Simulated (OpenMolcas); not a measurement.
**Pa4+: ligand-field states by method**

Pa4+ with 6 ligands (fluoride) in trigonal prismatic coordination (D3h) at 2.21 Å, a polar angle of 52.0° against the regular 49.1°. A charge of +0.333 e stands 2.8 Å behind each ligand. Ligand basis ANO-RCC-VDZP.

```json
{
  "Program": "OpenMolcas",
  "Basis": "ANO-RCC-VDZP [8s7p5d3f1g]",
  "Scalar Hamiltonian": "DKH2, point nucleus",
  "Active space": "1 electron in 7 orbitals (5f)",
  "State averaging": "2S+1 = 2 odd, 7 roots",
  "Spin-orbit coupling": "RASSI with atomic mean-field integrals over the reference wave functions"
}
```

I. CASSCF
II. SS-CASPT2, IPEA 0.25 Eh, imaginary shift 0.1 Eh (closed shells correlated: 6s 6p and the ligand valence shells)

Spin-free states (labels of D3, the rotations of D3h) in cm-1, each column counted from its own energy of the first state listed:

```json
{"State": "2A1", "Degeneracy": "1", "I": "0", "II": "0"}
{"State": "2A2", "Degeneracy": "1", "I": "1047", "II": "1580"}
{"State": "2A2", "Degeneracy": "1", "I": "2722", "II": "3340"}
{"State": "2E", "Degeneracy": "2", "I": "2962", "II": "3320"}
{"State": "2E", "Degeneracy": "2", "I": "3841", "II": "4320"}
```

From I to II, I's first state of the same spin (2A2) moves from 1047 to 1580 cm-1, by about +540 cm-1.

With spin-orbit coupling the lowest J multiplet is 2773 (I), 2984 (II) cm-1 wide, a factor of 1.08 from I to II.

χT at 300 K: I 0.49, II 0.47 cm3 K/mol.

Over all roots computed the reference weight is 0.71 in II; a low but even weight reflects the number of correlated electrons. Splittings of an f shell from a small cluster at a set distance can be off by tens of per cent, mostly too small (holds for II). No measured value stands beside these numbers; the geometry was imposed, not optimised, and the real ion may take another.

Of two timed runs behind this (inputs of 7 atoms), the shorter took 66 s of wall time and the longer 2.1 min, on one thread of Arm Neoverse V1. Launch command: `OMP_NUM_THREADS=1 MOLCAS_MEM=2457 MOLCAS_PROJECT=a pymolcas a.inp > a.log`. The hosts were shared with other jobs.
